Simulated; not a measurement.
Values are calculated unless marked as measured or tabulated.
Species: Cf LIX. Configuration: [Kr] 4d4. Code: a radial shooting solver on a logarithmic mesh with Libxc functionals. Model: Dirac Kohn-Sham, exchange-only PBE, spin-unpolarised, spherical densities, finite nucleus; open shells fill j = l - 1/2 first; Fermi nuclear charge, rms radius 5.84 fm (estimated from 0.836 A^(1/3) + 0.57 fm).

Normalised radial functions P(r) = r R(r) (large component), r in bohr:

r,3d3/2
0.001499,0.0010
0.00189,0.0016
0.002403,0.0027
0.003055,0.0047
0.003883,0.0081
0.004897,0.0137
0.006225,0.0239
0.007914,0.0418
0.009981,0.0714
0.01269,0.1236
0.01613,0.2113
0.0205,0.3539
0.02586,0.5675
0.03287,0.8912
0.04179,1.3318
0.0527,1.8487
0.067,2.3986
0.08517,2.8148
0.1083,2.9138
0.1365,2.5977
0.1736,1.9064
0.2207,1.0994
0.2783,0.4851
0.3538,0.1432
0.4497,0.0262
0.5717,0.0026
0.721,0.0001
0.9166,0.0000

3d3/2: eigenvalue -7587.3 eV, 0 radial nodes, <r> = 0.122 bohr, 90 % of the charge inside 0.189 bohr.

The run behind this took 0.1 s of wall time on one thread (processor not recorded).
